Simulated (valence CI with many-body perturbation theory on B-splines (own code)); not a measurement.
The numbers below are computed, except where a source is named.
## From CI to CI+MBPT in Rg²⁹⁺

Method: relativistic CI+MBPT: four valence electrons over a frozen Dirac-Fock core [Xe] 4f14 5d10, radial functions for each j: 8 s, 8 p, 9 d, 9 f, 6 g, 3 h, 2 i, with the one-electron correlation potential Σ1 (screened to all orders), the two-electron term Σ2, the three-electron term Σ3, Breit, model QED; selected single and double excitations, second order for the rest, scaled by the run's own slope (own B-spline code, finite nucleus).

The last digits are not significant, and no measured levels were compared; by estimate large intervals hold to a few tenths of a per cent, small ones and those within an open d or f shell to about a per cent. Core correlation moves these levels by up to 21000 cm⁻¹, and in measured spectra 5 to 20 % of such shifts remained as error; rates that hang on mixing are uncertain with them. The start configuration was taken from a lighter ion of the sequence.

Each rung adds one term. CI alone is the Dirac-Coulomb CI over the frozen core; QED comes last and gives the full result, which names the levels. Energies are above (5f5/2^4) J=4 on the same rung, in cm⁻¹.

Levels are named by their leading jj configuration (3d3/2^4 stands for four electrons in 3d with j = 3/2), which in mixed levels can hold well under half, so a name can repeat and another be missing. Letters in brackets count levels of one name in rising energy.

| Level | CI alone | Σ1 | Σ2 | Σ3 | Breit | QED | Full |
| --- | --- | --- | --- | --- | --- | --- | --- |
| (5f5/2^4) J=2 | 20183 | -30 | -795 | +341 | +303 | -1.0 | 20002 |
| (5f5/2^3 6s) J=4 | 15672 | -2835 | +13165 | +624 | +5467 | +6176 | 38269 |
| (5f5/2^3 5f7/2) J=5 [a] | 49089 | +1268 | +930 | +76 | -1619 | +212 | 49955 |
| (5f5/2^3 6s) J=5 | 26887 | -2813 | +14415 | +465 | +5353 | +6156 | 50463 |
| (5f5/2^4) J=0 | 62792 | +20 | -2012 | +350 | +570 | +121 | 61841 |
| (5f5/2^3 5f7/2) J=4 [a] | 61816 | +1101 | +799 | +64 | -1367 | +211 | 62624 |
| (5f5/2^3 5f7/2) J=1 [a] | 64744 | +1265 | +393 | +407 | -1236 | +197 | 65771 |
| (5f5/2^3 6s) J=1 | 44862 | -2768 | +12427 | +757 | +5769 | +6176 | 67221 |
| (5f5/2^3 5f7/2) J=6 [a] | 68678 | +1400 | +143 | -59 | -2036 | +224 | 68349 |
| (5f5/2^3 6s) J=2 [a] | 49426 | -2765 | +12983 | +780 | +5723 | +6167 | 72313 |
| (5f5/2^3 5f7/2) J=3 [a] | 71515 | +1270 | +606 | +241 | -1420 | +210 | 72422 |
| (5f5/2^3 5f7/2) J=7 | 74808 | +1328 | -998 | -126 | -2140 | +206 | 73078 |
| (5f5/2^3 5f7/2) J=2 [a] | 73051 | +1268 | -124 | +247 | -1333 | +199 | 73309 |
| (5f5/2^3 5f7/2) J=3 [b] | 75213 | +1272 | -372 | +378 | -1292 | +212 | 75411 |
| (5f5/2^3 5f7/2) J=8 | 78712 | +1283 | -1678 | -32 | -2303 | +199 | 76181 |
| (5f5/2^3 5f7/2) J=2 [b] | 80546 | +1315 | +557 | -230 | -1417 | +227 | 80998 |
| (5f5/2^3 6s) J=2 [b] | 61340 | -2695 | +11848 | +724 | +5721 | +6190 | 83129 |
| (5f5/2^3 5f7/2) J=5 [b] | 89955 | +1366 | -826 | +75 | -1733 | +231 | 89068 |
| (5f5/2^3 6s) J=3 | 68020 | -2665 | +12688 | +651 | +5628 | +6182 | 90503 |

The middle columns are the shifts that each term adds.

(1) How does the ionisation energy move along the ladder, and which term matters most?

Results:

(1) CI alone 782.47, + Σ1 785.45, + Σ2 789.10, + Σ3 789.02, + Breit 788.85, + QED 788.94 eV. The largest step is Σ2, 3.65 eV.

Cost: the calculation behind this took 7.8 min on one thread of Intel Xeon at 2.3 GHz. The host was shared with other jobs, which can slow a run.
